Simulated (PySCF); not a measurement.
## Radial density of Pu³⁺ (plutonium, charge +3)

TPSSh, [Rn] 5f5, one real determinant. All numbers are calculated (PySCF 2.14, the spin-free X2C one-electron Hamiltonian (Gaussian nucleus), in ANO-RCC-VTZP (9s8p6d4f2g1h, 120 functions)).

```json
{"r (bohr)": "0.0111", "4πr²ρ (e/bohr)": "131.9", "4πr²(ρα − ρβ)": "0.0006"}
{"r (bohr)": "0.0187", "4πr²ρ (e/bohr)": "121.1", "4πr²(ρα − ρβ)": "0.0012"}
{"r (bohr)": "0.0315", "4πr²ρ (e/bohr)": "171.7", "4πr²(ρα − ρβ)": "0.0014"}
{"r (bohr)": "0.0530", "4πr²ρ (e/bohr)": "168.4", "4πr²(ρα − ρβ)": "0.0013"}
{"r (bohr)": "0.0892", "4πr²ρ (e/bohr)": "159.3", "4πr²(ρα − ρβ)": "0.0905"}
{"r (bohr)": "0.150", "4πr²ρ (e/bohr)": "148.1", "4πr²(ρα − ρβ)": "0.6216"}
{"r (bohr)": "0.252", "4πr²ρ (e/bohr)": "125.3", "4πr²(ρα − ρβ)": "1.0215"}
{"r (bohr)": "0.425", "4πr²ρ (e/bohr)": "69.55", "4πr²(ρα − ρβ)": "0.0067"}
{"r (bohr)": "0.714", "4πr²ρ (e/bohr)": "39.11", "4πr²(ρα − ρβ)": "3.0021"}
{"r (bohr)": "1.20", "4πr²ρ (e/bohr)": "15.73", "4πr²(ρα − ρβ)": "4.0987"}
{"r (bohr)": "2.02", "4πr²ρ (e/bohr)": "4.929", "4πr²(ρα − ρβ)": "0.9830"}
{"r (bohr)": "3.40", "4πr²ρ (e/bohr)": "0.2060", "4πr²(ρα − ρβ)": "0.0471"}
{"r (bohr)": "5.72", "4πr²ρ (e/bohr)": "0.0002228", "4πr²(ρα − ρβ)": "0.0002"}
{"r (bohr)": "9.62", "4πr²ρ (e/bohr)": "2.041e-05", "4πr²(ρα − ρβ)": "0.0000"}
```

Densities and radii are taken from the X2C orbitals without a picture-change correction, which distorts them close to the nucleus.

⟨L²⟩ = 24.02 against 30 for a pure H term, so this real determinant mixes terms. Spin-orbit coupling, absent here, splits the open shell strongly.
